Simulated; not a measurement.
Program: an electronic-structure code. Geometries: PBE0-D4/def2-TZVP. ΔE: electronic, gas phase. CCSD(T)/CBS adds triple-zeta CCSD(T) − MP2 to the extrapolated MP2 energy (def2 sets, frozen cores). Functionals use def2-TZVPP. B3LYP here is the variant with VWN-RPA as its local correlation; programs differ in this. Elements past krypton have def2 core potentials. For Br, In outer-core shells are correlated without core-valence functions, which leaves a few kJ/mol of doubt a bond. Scalar relativity is left out up to krypton. Each species was taken in one conformer, which may not be the lowest.

`[OH][In]([SH])[Br]` + `BCB(C)C` → `[CH3][In]([SH])[Br]` + `BCB(C)O`  (redistribution)

```csv
level,ΔE (kJ/mol)
B3LYP-D4,-104.6
MP2/def2-TZVPP,-109.1
CCSD(T)/def2-TZVPP,-108.2
HF/def2-QZVPP,-105.5
```

Task: What does CCSD(T)/CBS give? (Best estimate.)

Result: The calculation gave: -101.8 kJ/mol. The listed levels differ from it by -2.8, -7.3, -6.4, -3.7 kJ/mol.

Largest T1 diagnostic among the species: 0.013.

From PBE to PBE0 (25 % exact exchange), in def2-TZVPP and without D4, ΔE moves by −3.8 kJ/mol.

CCSD(T)/CBS has its own doubt, a few kJ/mol and more with outer-core shells, so smaller differences from it don't rank the levels.

Wall times of runs on species here (6 to 15 atoms): PBE0-D4/def2-TZVPP single point (4 runs), 2.8 to 8.6 s each on 2 to 4 threads; PBE0-D4/def2-TZVP vibrational analysis (2 runs), 2.8 to 5 min each on 4 threads. They ran on AMD EPYC 7R13 or Arm Neoverse V1 (where recorded). Some hosts were shared, and the program was a development build.
